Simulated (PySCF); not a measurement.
Isomers of C3H7N. Isolated molecules, 0 K electronic values unless said otherwise. One relaxed conformer stands for each flexible species; it need not be the lowest. Strings in code marks are SMILES.

The HOMO–LUMO gap from two functionals at the same geometries (PBE0-D3(BJ)/def2-TZVP), both in PySCF: PBE-D3(BJ)/def2-TZVP and PBE0-D3(BJ)/def2-TZVP. 

```csv
species,PBE-D3(BJ)/def2-TZVP (eV),PBE0-D3(BJ)/def2-TZVP (eV)
`[H]/N=C\CC` (C–C–C–N torsion 122°),4.77,7.44
`CC(C)=N`,4.97,7.64
`C/C=N/C`,4.73,7.34
`C1CNC1`,5.44,7.72
```

Over these rows, drawn at random from the members with no instability flagged (it was tested for open shells, ions and some series alone), PBE minus PBE0-D3(BJ): mean -2.56 eV, from -2.68 eV to -2.28 eV.
